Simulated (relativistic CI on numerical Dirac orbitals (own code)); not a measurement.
Electric-dipole lines of Fr75+

Method of calculation: Dirac-Coulomb-Breit CI, orbitals from a KLI potential per configuration, a model potential for QED, unscaled Slater integrals (own radial code, finite nucleus).

CI space (outside the closed core [Ne]): 3s², 3s3p, 3p², 3s3d, 3d², 3p3d, 3p4s, 3d4s, 3s4s, 3s4p, 3s4d, 3s4f, 3s5s, 3s5p, 3s5d, 4s². Levels of other configurations are missing.

```tsv
λ vac (Å)	Lower	Upper	A (s⁻¹)	E lower (10³ cm⁻¹)	E upper (10³ cm⁻¹)
1.9946	3s3p ³P°2 [5]	3s5d ³D3 [66]	1.28e+14	7987.7	58124.1
2.4285	3s3p ³P°1 [3]	3s4d ³D2 [45]	1.74e+14	1640.4	42817.4
2.8227	3s3p ³P°2 [5]	3s4d ³D3 [46]	2.41e+14	7987.7	43414.8
2.8511	3s3p ¹P°1 [6]	3s4d ¹D2 [47]	2.15e+14	8359.8	43433.9
2.9370	3p² ¹D2 [7]	3s4f ³F°3 [49]	1.07e+14	9828.4	43876.7
2.9634	3s3d ³D1 [9]	3s4f ³F°2 [48]	4.29e+14	10103.2	43847.8
2.9760	3s3d ³D2 [10]	3s4f ³F°3 [49]	3.64e+14	10274.7	43876.7
3.0682	3s3d ³D3 [11]	3s4f ³F°4 [50]	4.91e+14	11517.2	44109.8
3.0781	3s3d ¹D2 [13]	3s4f ¹F°3 [51]	4.63e+14	11685.8	44173.7
3.2637	3s3p ³P°2 [5]	3s4s ³S1 [36]	9.84e+13	7987.7	38627.8
11.582	3s3p ³P°1 [3]	3s3d ³D2 [10]	1.33e+13	1640.4	10274.7
11.708	3p² ³P0 [4]	3p3d ³D°1 [14]	8.87e+12	3507.8	12048.7
11.723	3p3d ³F°3 [16]	3d² ¹G4 [31]	5.86e+12	13334.9	21864.8
11.750	3p² ¹D2 [7]	3p3d ³D°2 [19]	6.79e+12	9828.4	18338.7
11.819	3s3p ³P°2 [5]	3p² ³P2 [17]	8.63e+12	7987.7	16448.8
11.962	3s² ¹S0 [1]	3s3p ¹P°1 [6]	1.18e+13	0.0	8359.8
12.251	3s3d ³D2 [10]	3p3d ³F°3 [20]	1.31e+13	10274.7	18437.0
12.315	3s3d ³D3 [11]	3p3d ³F°4 [23]	7.91e+12	11517.2	19637.3
12.362	3s3p ¹P°1 [6]	3p² ³P2 [17]	8.40e+12	8359.8	16448.8
28.333	3s3p ³P°2 [5]	3s3d ³D3 [11]	5.60e+11	7987.7	11517.2
```

Terms are leading LS components. Brackets give the number of a level in order of energy, since labels repeat. The list gives strong lines, with weight on those to low levels, without lines whose two gauges differ by over a factor of 2.5. Levels whose partners in the same complex of configurations lie outside the list can be far off, and so can their lines. Rates are taken at the computed energies, electric ones in the length gauge.

At this charge energies of transitions that change n are usually good to better than 1 %, and those within a shell (Δn = 0) to a few per cent.

LS names give the leading component of a level, which can be under half, so a name can repeat, a term be missing and a line seem to break the LS rules.

Timing: the run behind this took 0.7 s on one thread (processor not recorded).
